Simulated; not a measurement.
## Ligand exchange: InH(NH2)2 + Si(CH3)(NH2)3 → In(NH2)3 + SiH(CH3)(NH2)2

Species: InH(NH2)2, singlet; Si(CH3)(NH2)3, singlet; In(NH2)3, singlet; SiH(CH3)(NH2)2, singlet. The partners trade H for NH2: In–H and Si–NH2 bonds give way to In–NH2 and Si–H.

Shapes, held fixed at every level: PBE0-D4/def2-TZVP. Flexible molecules stand in one conformer, not always the lowest. Programs: an electronic-structure code. The zero-point and thermal change to 298 K, harmonic and unscaled (PBE0-D4/def2-TZVP), is +2.2 kJ/mol.

| level | kind | ΔH(298 K) (kJ/mol) | less CCSD(T)/def2-TZVPP |
| --- | --- | --- | --- |
| SPW92/def2-TZVPP | LDA | +84.8 | +14.0 |
| PBE0-D4/def2-TZVPP | global hybrid | +76.3 | +5.5 |
| wB97X-V/def2-TZVPP | range-separated hybrid | +74.8 | +4.0 |
| MP2/def2-SVP | perturbation theory | +66.2 | -4.6 |
| MP2/def2-TZVPP | perturbation theory | +69.1 | -1.7 |
| CCSD/def2-SVP | coupled cluster or CI | +68.1 | -2.7 |
| CCSD(T)/def2-TZVPP | coupled cluster or CI | +70.8 | 0.0 |

The highest level, CCSD(T)/def2-TZVPP, gives ΔH(298 K) = +70.8 kJ/mol; the levels span +66.2 to +84.8. The column of differences is taken from that level and isn't an error. No measured value is set beside it here. For atoms past krypton def2 sets carry core potentials with scalar relativity. Outer-core shells of In are correlated, in sets that cover them unevenly.

Cost: 24 timed runs behind this (inputs of 8 to 14 atoms) took 0.6 s to 2.9 min of wall time each (median 3.4 s), on 2 to 4 threads of various Arm Neoverse and Intel Xeon processors (where recorded). Some hosts were shared, so the times are rough. The program was a development build.
